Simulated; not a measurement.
`[OH][Zn][N]([SiH3])[SiH3]` + HCl → `[SiH3][N]([SiH3])[Zn][Cl]` + H₂O at 298.15 K and 1 bar (ligand exchange at a Zn–O bond).

Program: an electronic-structure code. Geometries: PBE0-D4/def2-TZVP. ΔE: electronic, gas phase. CCSD(T)/CBS adds triple-zeta CCSD(T) − MP2 to the extrapolated MP2 energy (def2 sets, frozen cores). This one scheme is used for every species. Scalar relativity is left out up to krypton. One conformer a species, not always the lowest.

```
                    species  CCSD(T)/CBS energy (Eh)  H − E (kJ/mol)  S (J/(mol·K))
`[OH][Zn][N]([SiH3])[SiH3]`              -2490.69892           209.9          420.5
                        HCl               -460.38127            26.6          186.8
`[SiH3][N]([SiH3])[Zn][Cl]`              -2874.73810           178.0          412.8
                        H₂O                -76.37941            66.4          188.7
```

H − E and S are ideal-gas, rigid-rotor, harmonic terms from PBE0-D4/def2-TZVP, for one conformer and one mirror image of each species. 1 Eh = 2625.50 kJ/mol, R = 8.31446 J/(mol·K).

**Question.** By hand: ΔE, ΔH, ΔS and ΔG.

**Answer.** ΔE = (-2874.73810) + (-76.37941) − (-2490.69892) − (-460.38127) = -0.03732 Eh = -98.0 kJ/mol. Δ(H − E) = 178.0 + 66.4 − 209.9 − 26.6 = 7.9, so ΔH = -90.1 kJ/mol. ΔS = 412.8 + 188.7 − 420.5 − 186.8 = -5.8 J/(mol·K). ΔG = -90.1 − 298.15 × (-5.8)/1000 = -88.4 kJ/mol.

**Question.** By hand: the equilibrium constant, and the temperature at which ΔG would vanish if ΔH and ΔS stayed fixed.

**Answer.** log₁₀ K = −ΔG/(RT ln 10) = 15.5. ΔG = 0 at ΔH/ΔS = 15534 K, far beyond where these terms or the molecules hold.

The number of gas molecules stays the same, so ΔS is small and ΔH decides. A doubt of 5 kJ/mol in ΔE shifts log₁₀ K by 0.9 here. Other conformers and mirror images would add mixing entropy, several J/(mol·K) or more a flexible species. Modes under 60 cm⁻¹, often nearly free rotors, make the harmonic entropy too high. These are equilibria of isolated gas molecules and say nothing of rates. Largest T1 diagnostic: 0.016 (customary marks: 0.02 for closed shells, 0.045 for open ones).

Wall-clock times of runs on species here (2 to 12 atoms): PBE0-D4/def2-TZVP relaxation (4 runs), 0.65 to 22 s each; PBE0-D4/def2-TZVP vibrational analysis (4 runs), 0.8 s to 3.1 min each. They ran on 2 to 4 threads of AMD EPYC 9R45 or Intel Xeon Platinum 8375C (where recorded). Some hosts were shared with other jobs. The program was a development build.
